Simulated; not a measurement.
The numbers below are computed, except where a source is named.
Question: Am14+, configuration [Xe] 4f14 5d10 6s1 6p(1/2: 2, 3/2: 0) (not the ground configuration). Code: a radial shooting solver on a logarithmic mesh with Libxc functionals. Model: Dirac Kohn-Sham, BLYP, spin-unpolarised, spherical densities, finite nucleus; Fermi nuclear charge, rms radius 5.9048 fm.

Spin-orbit splittings of the eigenvalues, e(l+1/2) - e(l-1/2), with zeta = 2 splitting/(2l+1) and mean radii in bohr:

| shell | occ. | splitting (eV) | zeta (eV) | <r> j=l-1/2 | <r> j=l+1/2 |
|---|---|---|---|---|---|
| 2p | 6 | 4495 | 2997 | 0.04333 | 0.05398 |
| 3p | 6 | 1045 | 696.3 | 0.1314 | 0.1505 |
| 3d | 10 | 208.1 | 83.23 | 0.1295 | 0.1351 |
| 4p | 6 | 277.4 | 185.0 | 0.3012 | 0.3384 |
| 4d | 10 | 50.56 | 20.22 | 0.3336 | 0.3445 |
| 4f | 14 | 13.59 | 3.884 | 0.3301 | 0.3353 |
| 5p | 6 | 70.96 | 47.31 | 0.6403 | 0.7127 |
| 5d | 10 | 11.31 | 4.525 | 0.7724 | 0.7944 |
| 6p | 2 | ? | ? | 1.257 | 1.372 |

Estimate the 6p splitting.

Answer: 20.73 eV (zeta = 13.82 eV).

Cost: the calculation behind this took 0.23 s of wall time on one thread (processor not recorded).
